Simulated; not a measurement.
Ra26+, 62 electrons, occupied as [Kr] 4d10 4f14 5s2 (the NIST ground configuration). All-electron calculation, Dirac Kohn-Sham, exchange-only PBE, spin-unpolarised, spherical densities, finite nucleus; Fermi nuclear charge, rms radius 5.7211 fm. Program: a radial shooting solver on a logarithmic mesh with Libxc functionals.

X-ray form factor f0, the Fourier transform of the density (f0(0) = 62):

| sin(theta)/lambda (1/angstrom) | f0 (electrons) |
|---|---|
| 0.05 | 61.879 |
| 0.1 | 61.518 |
| 0.15 | 60.926 |
| 0.2 | 60.112 |
| 0.25 | 59.093 |
| 0.3 | 57.887 |
| 0.4 | 55.004 |
| 0.5 | 51.652 |
| 0.6 | 48.026 |
| 0.8 | 40.638 |
| 1 | 33.892 |
| 1.25 | 27.093 |
| 1.5 | 22.193 |
| 2 | 16.587 |

Run time: the run behind this needed 0.11 s of wall time on one thread (processor not recorded).
